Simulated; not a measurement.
Reactions of `CO[SiH2]CF`.

Calculated with an electronic-structure code (gas phase, PBE0-D4/def2-TZVP geometries, no zero-point term in ΔE). CCSD(T)/CBS adds triple-zeta CCSD(T) − MP2 to the extrapolated MP2 energy (def2 sets, frozen cores). This one scheme is used for every species. Double bonds are as drawn, so ΔE can hold a change between cis and trans. Functionals use def2-TZVPP. One conformer a species, not always the lowest.

| reaction | r2SCAN-D4 (kcal/mol) | ωB97M-V (kcal/mol) | MP2/CBS(def2) (kcal/mol) |
| --- | --- | --- | --- |
| `CO[SiH2]CF` + silanol → `CO[SiH2]O[SiH3]` + fluoromethane | -34.4 | -34.3 | -36.2 |
| `CO[SiH2]CF` + `O[SiH2]F` → `CO[SiH2][SiH](O)F` + fluoromethane | 0.1 | 2.1 | 1.6 |
| `CO[SiH2]CF` + BH₃ → `B[SiH2]CF` + CH₃OH | 25.6 | 27.6 | 29.1 |
| `CO[SiH2]CF` + H₂ → `FC[SiH3]` + CH₃OH | 18.4 | 18.0 | 19.8 |
| `CO[SiH2]CF` + `C/C([SiH3])=C\F` → `FC[SiH2][SiH3]` + `CO/C(C)=C\F` | 34.8 | 37.7 | 41.4 |
| `CO[SiH2]CF` + CH₃NH₂ → `CN[SiH2]OC` + fluoromethane | -19.8 | -19.9 | -21.7 |
| `CO[SiH2]CF` + `[SiH3][SiH2]CS` → `CO[SiH2]CS` + `FC[SiH2][SiH3]` | -1.2 | -1.2 | -0.9 |
| `CO[SiH2]CF` + `N[SiH](N)F` → `N[Si](N)(F)CF` + `CO[SiH3]` | -0.6 | -0.6 | -0.2 |
| `CO[SiH2]CF` → `COCF` + `[SiH2]` | 84.1 | 79.3 | 86.6 |

(1) Give the CCSD(T)/CBS values in the same order. (Best estimate.)

Largest T1 diagnostic: 0.014, for `[SiH2]`.

Answers

(1) The program gave: -35.5, 0.6, 26.8, 18.0, 38.0, -20.5, -0.9, -0.4, 80.8 kcal/mol.

Wall times of runs on species here (2 to 14 atoms): PBE0-D4/def2-TZVPP single point (23 runs), 0.05 to 14 s each on 2 to 4 threads, plus one NVIDIA H100 GPU for 2 of the runs; PBE0-D4/def2-TZVP vibrational analysis (16 runs), 0.15 s to 5.9 min each on 2 to 4 threads. They ran on various AMD EPYC, Arm Neoverse and Intel Xeon processors (where recorded). Some hosts and some GPUs were shared, so the times are rough. The program was a development build.
